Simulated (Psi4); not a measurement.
Pd, singlet (core potentials on Pd).

Psi4 was given this input:
```
memory 2 GB

molecule mol {
0 1
Pd    0.000000    0.000000    0.000000
}

set {
  basis def2-svp
  reference rhf
}

energy('scf')
print_variables()
```

What does this run give for the number of basis functions and total energy?


* **number of basis functions**: 31
* **total energy**: -127.0003 Eh
